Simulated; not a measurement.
Species: As XVII. Configuration: [Ne] 3p5 4f2 (not the ground configuration).

All-electron calculation, Dirac Kohn-Sham, BLYP, spin-unpolarised, spherical densities, finite nucleus; open shells fill j = l - 1/2 first; Fermi nuclear charge, rms radius 4.0968 fm. Program: a radial shooting solver on a logarithmic mesh with Libxc functionals.

Energy parts (eV):
| part | energy |
|---|---|
| total | -57101.563 |
| kinetic | 58483.269 |
| electron-nucleus | -127239.594 |
| Hartree | 13384.212 |
| exchange-correlation | -1729.450 |

Orbitals (lengths in bohr, moments of r in powers of bohr; r(90%) holds 90 % of the orbital's charge):
1s1/2: occ. 2; eigenvalue (eV) -12355.92; <r> 0.04549; r(90%) 0.0813; <r^4> 0.00001998
2s1/2: occ. 2; eigenvalue (eV) -2109.179; <r> 0.2006; r(90%) 0.310; <r^4> 0.003851
2p1/2: occ. 2; eigenvalue (eV) -1955.405; <r> 0.1728; r(90%) 0.282; <r^4> 0.002659
2p3/2: occ. 4; eigenvalue (eV) -1918.230; <r> 0.1764; r(90%) 0.287; <r^4> 0.002841
3s1/2: occ. 0; eigenvalue (eV) -696.4942; <r> 0.5178; r(90%) 0.754; <r^4> 0.1377
3p1/2: occ. 2; eigenvalue (eV) -645.0037; <r> 0.5052; r(90%) 0.751; <r^4> 0.1334
3p3/2: occ. 3; eigenvalue (eV) -637.2742; <r> 0.5112; r(90%) 0.759; <r^4> 0.1394
3d3/2: occ. 0; eigenvalue (eV) -558.4024; <r> 0.4634; r(90%) 0.714; <r^4> 0.1065
3d5/2: occ. 0; eigenvalue (eV) -556.8540; <r> 0.4651; r(90%) 0.716; <r^4> 0.1078
4p1/2: occ. 0; eigenvalue (eV) -310.6493; <r> 1.042; r(90%) 1.48; <r^4> 2.108
4p3/2: occ. 0; eigenvalue (eV) -308.1067; <r> 1.050; r(90%) 1.50; <r^4> 2.177
4f5/2: occ. 2; eigenvalue (eV) -252.9868; <r> 0.9532; r(90%) 1.40; <r^4> 1.592
4f7/2: occ. 0; eigenvalue (eV) -252.8411; <r> 0.9541; r(90%) 1.40; <r^4> 1.597
5f5/2: occ. 0; eigenvalue (eV) -157.7305; <r> 1.752; r(90%) 2.50; <r^4> 17.02
5f7/2: occ. 0; eigenvalue (eV) -157.6597; <r> 1.753; r(90%) 2.50; <r^4> 17.05

The highest occupied level is 4f5/2 at -252.99 eV. The configuration is held as typed, so some empty levels lie below it. The density falls to 0.001 e/bohr^3 at r = 2.04 bohr. Summed over all electrons, <r^2> = 3.861 bohr^2, which gives a Langevin (diamagnetic) susceptibility term of -3.06 x 10^-6 cm^3/mol. The electron density at the nucleus is 3.509e+04 e/bohr^3.

Time and hardware: the calculation behind this took 0.09 s (wall time) on one thread (processor not recorded).
